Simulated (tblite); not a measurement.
Species: C5H9FO2S.
Z-matrix (Å and degrees, GFN2-xTB geometry), rows numbered from 1:
```
C 
C   1  1.5242
C   2  1.5100  1  109.90
C   3  1.5354  2  118.33  1   171.72
F   4  1.3735  3  111.83  2   113.58
C   4  1.5305  3  100.75  2  -127.27
S   6  1.8347  4   88.97  3    10.29
O   7  1.4324  3  115.18  2  -118.85
O   7  1.4337  3  112.36  2    20.20
H   1  1.0876  2  110.87  3    63.10
H   1  1.0875  2  109.45  3   -56.81
H   1  1.0866  2  110.45  3  -176.43
H   2  1.0932  1  110.44  3  -121.73
H   2  1.0921  1  109.17  3   118.88
H   3  1.0888  2  112.62  1   -56.58
H   4  1.0949  3  112.81  2    -5.95
H   6  1.0833  4  115.71  3   128.08
H   6  1.0852  4  112.09  3  -102.86
```

Level: GFN2-xTB in tblite, geometry and Hessian alike; calculated harmonic values, unscaled, isolated species. The method is semi-empirical: single wavenumbers can be off by several per cent or more. One conformer, not necessarily the lowest.

Harmonic wavenumbers (cm⁻¹): 36.6, 80.3, 135.6, 159.7, 232.4, 246.0, 298.5, 320.2, 344.3, 404.4, 469.8, 501.8, 565.3, 690.1, 713.0, 776.2, 832.1, 916.1, 968.8, 993.4, 1038.5, 1055.4, 1068.8, 1109.9, 1123.4, 1129.5, 1155.1, 1165.0, 1208.3, 1240.6, 1260.7, 1270.3, 1301.1, 1338.5, 1402.9, 1413.7, 1466.5, 1492.4, 1495.3, 2942.1, 2964.8, 2988.9, 3001.5, 3039.6, 3043.7, 3048.6, 3052.4, 3061.0.

A = 1661, B = 1391, C = 938.1 MHz; mass 152.031 u (most abundant isotopes); point group C1, symmetry number 1.

Problem. Zero-point energy?

Solution. ½Σν̃ = 30282 cm⁻¹ = 86.58 kcal/mol.

Problem. Entropy at 298.15 K, 1 bar (ideal gas, RRHO, classical rotation)?

Solution. Translation 40.99, rotation 29.38, vibration 27.24: S = 97.6 cal/(mol K).

Problem. And Cp and H(298.15 K) − H(0)?

Solution. Cp = 37.16 cal/(mol K), of which vibrations give 29.21 (their classical limit is 48 R = 95.4); H(298.15 K) − H(0) = 6.69 kcal/mol without the zero-point energy, 4.32 from vibrations.

Problem. Blend soft modes into free rotors: weight 1/[1 + (100 cm⁻¹/ν̃)⁴] for the oscillator and the rest for a rotor with moment μB/(μ + B), μ = h/(8π²ν), B = 10⁻⁴⁴ kg m². What vibrational entropy results?

Solution. 25.05 cal/(mol K) in place of 27.24, which changes −T·S at 298.15 K by +0.65 kcal/mol.

Problem. How do the functions run with temperature in this model?

Solution. 
```tsv
T (K)	S (cal/(mol K))	Cp (cal/(mol K))	H − H(0) (kcal/mol)	G − H(0) (kcal/mol)	ln q(vib)
50	59.2	12.4	0.49	-2.47	0.57
100	69.5	17.8	1.25	-5.70	1.63
373.15	106.8	44.5	9.76	-30.08	8.25
500	121.3	55.3	16.12	-44.56	11.36
750	146.8	69.9	31.92	-78.16	17.34
1000	168.2	79.1	50.63	-117.62	22.93
```

q(vib) and H(0) count from the zero-point level.

Problem. Which modes carry the vibrational entropy at 298.15 K?

Solution. 36.6 cm⁻¹: 5.44; 80.3 cm⁻¹: 3.88; 135.6 cm⁻¹: 2.87; 159.7 cm⁻¹: 2.55; 232.4 cm⁻¹: 1.86; 246.0 cm⁻¹: 1.76 cal/(mol K); the other 42 give 8.89 together.

Hindered rotation and anharmonicity are outside this model. Other conformers, if any are populated, would add a mixing term that is left out. The structure is chiral; the term R ln 2 for an equal mix with its mirror image is left out.

Hardware: one thread of an Arm Neoverse V2, on a shared host. Cost: 0.58 s of wall time. This covers the Hessian and the dipole derivatives.
